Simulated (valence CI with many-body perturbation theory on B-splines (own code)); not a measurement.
# Level structure of Bk⁵⁶⁺

Calculated by valence CI with perturbative core correlation (CI+MBPT): five valence electrons over a frozen Dirac-Fock core [Kr], radial functions for each j: 7 s, 7 p, 8 d, 6 f, 4 g, 1 h, with the one-electron correlation potential Σ1 (screened to all orders), the two-electron term Σ2, the three-electron term Σ3, Breit, model QED; selected single and double excitations, second order for the rest, scaled by the run's own slope (own B-spline code, finite nucleus).

The last digits are not significant, and no measured levels were compared; by estimate large intervals hold to a few tenths of a per cent, small ones and those within an open d or f shell to about a per cent. Among the levels kept, up to 350 cm⁻¹ of a level comes from second order outside the variational space, and about a tenth of that is noise between levels of different J, which matters for small intervals. The list stops below the first excitations out of the core. Only levels of the ground parity were solved; by the run's estimate the other parity begins above the list, which can be wrong where configurations are misplaced.

Levels 1 to 27 of 27, with energies above the lowest level, (4d3/2^4 4d5/2) J=5/2. "Leading %" is the weight of the configuration and term that name the level; weights of strongly mixed levels are sums over their largest components and can fall short, so below about 35 % the name and the second component can differ from the true leading terms, or belong to a minority configuration. In the jj column 3d3/2^4 stands for four electrons in 3d with j = 3/2. Lifetimes count E1, E2, E3, M1 and M2 decay at the calculated energies, and are blank where another channel may lead or the interval is too uncertain; long ones can be off by a factor of two.

| No. | Configuration | Term | J | E (cm⁻¹) | Leading % | g | Leading jj | Lifetime |
| --- | --- | --- | --- | --- | --- | --- | --- | --- |
| 1 | 4d5 | 2D | 5/2 | 0 | 28 | 1.232 | 4d3/2^4 4d5/2 (99 %) |  |
| 2 | 4d5 | 6S | 5/2 | 545520 | 30 | 1.321 | 4d3/2^3 4d5/2^2 (98 %) | 209 ns |
| 3 | 4d5 | 4G | 7/2 | 597550 | 29 | 1.170 | 4d3/2^3 4d5/2^2 (100 %) | 470 ns |
| 4 | 4d5 | 4D | 3/2 | 605910 | 37 | 1.117 | 4d3/2^3 4d5/2^2 (99 %) | 229 ns |
| 5 | 4d5 | 2H | 11/2 | 608250 | 47 | 1.091 | 4d3/2^3 4d5/2^2 (100 %) |  |
| 6 | 4d5 | 2G | 9/2 | 631600 | 37 | 1.128 | 4d3/2^3 4d5/2^2 (99 %) | 347 μs |
| 7 | 4d5 | 2D | 5/2 | 649410 | 40 | 1.120 | 4d3/2^3 4d5/2^2 (98 %) | 16.1 μs |
| 8 | 4d5 | 2F | 7/2 | 667360 | 40 | 1.057 | 4d3/2^3 4d5/2^2 (99 %) | 11.2 μs |
| 9 | 4d5 | 2S | 1/2 | 670480 | 36 | 1.711 | 4d3/2^3 4d5/2^2 (98 %) | 81.6 μs |
| 10 | 4d5 | 2D | 3/2 | 753820 | 66 | 0.809 | 4d3/2^3 4d5/2^2 (98 %) | 3.61 μs |
| 11 | 4d5 | 6S | 5/2 | 1136500 | 39 | 1.343 | 4d3/2^2 4d5/2^3 (98 %) | 112 ns |
| 12 | 4d5 | 4D | 7/2 | 1179400 | 52 | 1.210 | 4d3/2^2 4d5/2^3 (100 %) | 192 ns |
| 13 | 4d5 | 4G | 11/2 | 1185400 | 51 | 1.094 | 4d3/2^2 4d5/2^3 (100 %) | 286 ns |
| 14 | 4d5 | 4G | 9/2 | 1192300 | 65 | 1.143 | 4d3/2^2 4d5/2^3 (99 %) | 286 ns |
| 15 | 4d5 | 4D | 1/2 | 1211600 | 79 | 0.411 | 4d3/2^2 4d5/2^3 (99 %) | 153 ns |
| 16 | 4d5 | 2I | 13/2 | 1212600 | 100 | 1.068 | 4d3/2^2 4d5/2^3 (100 %) | 1.46 μs |
| 17 | 4d5 | 4P | 3/2 | 1220800 | 54 | 1.158 | 4d3/2^2 4d5/2^3 (99 %) | 121 ns |
| 18 | 4d5 | 2F | 5/2 | 1224200 | 42 | 1.019 | 4d3/2^2 4d5/2^3 (99 %) | 210 ns |
| 19 | 4d5 | 2H | 9/2 | 1252100 | 52 | 1.103 | 4d3/2^2 4d5/2^3 (100 %) | 193 ns |
| 20 | 4d5 | 2G | 7/2 | 1261700 | 61 | 0.983 | 4d3/2^2 4d5/2^3 (100 %) | 594 ns |
| 21 | 4d5 | 2D | 3/2 | 1268400 | 81 | 0.866 | 4d3/2^2 4d5/2^3 (98 %) | 456 ns |
| 22 | 4d5 | 4F | 5/2 | 1268500 | 66 | 1.053 | 4d3/2^2 4d5/2^3 (99 %) | 174 ns |
| 23 | 4d5 | 4P | 1/2 | 1297900 | 50 | 1.737 | 4d3/2^2 4d5/2^3 (96 %) | 254 ns |
| 24 | 4d5 | 2G | 7/2 | 1301900 | 49 | 1.028 | 4d3/2^2 4d5/2^3 (99 %) | 367 ns |
| 25 | 4d5 | 2G | 9/2 | 1341000 | 81 | 1.103 | 4d3/2^2 4d5/2^3 (99 %) | 679 ns |
| 26 | 4d5 | 2P | 3/2 | 1403900 | 74 | 1.179 | 4d3/2^2 4d5/2^3 (99 %) | 652 ns |
| 27 | 4d5 | 2D | 5/2 | 1427100 | 82 | 1.176 | 4d3/2^2 4d5/2^3 (98 %) | 428 ns |

The ionisation energy to 4d4 3P_0 of the next ion comes out as 3471.5 eV (NIST: 3469 ± 5 eV (theoretical)). All 27 levels together are meant to be complete up to 1620900 cm⁻¹.

Run time: the run behind this needed 92 s on one thread of Arm Neoverse V2. The host was shared with other jobs.
